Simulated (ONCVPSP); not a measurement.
Scattering properties, ONCV potential for Bk (Z = 97)

ONCVPSP 4.0.1 input, shortened (lines: element, Z, core and valence counts, functional; n l f; lmax; l rc ep ncon nbas qcut; lloc lpopt rc5 dvloc0; l nproj debl; icmod fcfact rcfact), LDA (Perdew-Wang 92), fully relativistic:

```
  Bk 97.00   13    5  -001012      upf
    1    0    2.00
    2    0    2.00
    2    1    6.00
    3    0    2.00
    3    1    6.00
    3    2   10.00
    4    0    2.00
    4    1    6.00
    4    2   10.00
    4    3   14.00
    5    0    2.00
    5    1    6.00
    5    2   10.00
    5    3    8.00
    6    0    2.00
    6    1    6.00
    6    2    1.00
    7    0    2.00
    3
    0    2.25    0.00    5    9    5.80
    1    2.35    0.00    3    7    5.40
    2    3.30    0.00    4    9    5.70
    3    1.70    0.00    4    8    9.00
    4    4    1.65    0.00
    0    2    1.10
    1    2    0.60
    2    2    4.00
    3    2    3.30
    4    0.50    0.00
```

Open shells are filled in proportion to 2j + 1.

In the p channel the program set the typed energies aside and used -0.872, 0.250 Ha (j = l + 1/2; the other j can differ).

The phase is arctan(r·R′/R) of the radial function R(r), unwrapped; energies in Ha, scanned from -4 to 5 Ha. A pole is an energy at which the radial function vanishes at the test radius. The pseudo phase is shifted by a multiple of π to meet the all-electron one at the reference energy, and phase errors are pseudo minus all-electron; the curves can meet again beyond the range given. Levels narrower than the energy grid can be missing from the lists of poles.

```
channel  radius (bohr)  reference energy (Ha)  poles, all-electron  poles, pseudo  unbroken range about the reference energy with phases within 0.05 rad  phase error 1 Ha above the reference energy (rad)
      s           2.28                  -0.18          -1.97, 3.33    -1.97, 3.26                                                              below 4.6                                             -0.001
   p3/2           2.39                  -0.87          -0.44, 4.48    -0.44, 4.09                                                              below 4.5                                             -0.000
   p1/2           2.39                  -1.34          -1.13, 3.53    -1.13, 3.37                                                              below 4.3                                             -0.000
   d5/2           3.34                  -0.07           0.23, 2.44     0.23, 2.41                                                              below 0.9                                             -0.087
   d3/2           3.34                  -0.09           0.17, 2.33     0.17, 2.30                                                              below 0.8                                             -0.108
   f7/2           1.73                  -0.25                 0.27           0.27                                                        the whole range                                             +0.001
   f5/2           1.73                  -0.31                 0.18           0.18                                                        the whole range                                             +0.001
```

Phases in the f7/2 channel:

| E (Ha) | all-electron | pseudo |
| --- | --- | --- |
| -3.98 | 1.316 | 1.317 |
| -3.74 | 1.306 | 1.306 |
| -3.50 | 1.294 | 1.294 |
| -3.26 | 1.280 | 1.281 |
| -3.02 | 1.264 | 1.265 |
| -2.78 | 1.245 | 1.246 |
| -2.54 | 1.223 | 1.223 |
| -2.30 | 1.194 | 1.195 |
| -2.06 | 1.158 | 1.159 |
| -1.82 | 1.110 | 1.111 |
| -1.58 | 1.041 | 1.042 |
| -1.34 | 0.933 | 0.934 |
| -1.10 | 0.741 | 0.743 |
| -0.86 | 0.347 | 0.349 |
| -0.62 | -0.386 | -0.385 |
| -0.38 | -1.018 | -1.018 |
| -0.14 | -1.329 | -1.329 |
| 0.10 | -1.493 | -1.492 |
| 0.34 | -1.597 | -1.596 |
| 0.58 | -1.674 | -1.674 |
| 0.82 | -1.740 | -1.739 |
| 1.06 | -1.803 | -1.802 |
| 1.30 | -1.868 | -1.867 |
| 1.54 | -1.944 | -1.943 |
| 1.78 | -2.037 | -2.036 |
| 2.02 | -2.161 | -2.160 |
| 2.26 | -2.339 | -2.338 |
| 2.50 | -2.603 | -2.603 |
| 2.74 | -2.978 | -2.977 |
| 2.98 | -3.406 | -3.406 |
| 3.22 | -3.765 | -3.765 |
| 3.46 | -4.013 | -4.013 |
| 3.70 | -4.178 | -4.176 |
| 3.94 | -4.290 | -4.289 |
| 4.18 | -4.371 | -4.369 |
| 4.42 | -4.431 | -4.429 |
| 4.66 | -4.478 | -4.476 |
| 4.90 | -4.516 | -4.513 |

Time and hardware: the ONCVPSP run behind this took 11 s on one thread (processor not recorded).
